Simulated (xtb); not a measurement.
HMoO$_{3}$, charge +1, singlet, geometry from GFN2-xTB of the parent state (such geometries of metal compounds can be far from the true shape) (the multiplicity is a formal guess).

The xtb input:
```
$ xtb mol.xyz --gfn 1 --chrg 1 --uhf 0 --json

# file mol.xyz
5

Mo     0.02084775    -0.02422155     0.01920001
O      1.54068626    -0.42440763    -0.43828039
O     -0.52122195    -0.76003726     1.37716982
O     -0.94358242     1.09628299    -0.86900499
H     -1.48266043     1.72260035    -1.36547617
```

Question: What partial charges in atom order does xtb 6.7.1 with GFN1-xTB give?

Answer: Mo1 2.46, O2 -0.62, O3 -0.62, O4 -0.69, H5 0.48

Question: Estimate the total energy that GFN1-xTB returns for this input.

Answer: -16.2852 Eh

Question: Estimate the HOMO-LUMO gap that GFN1-xTB returns for this input.

Answer: 2.32 eV
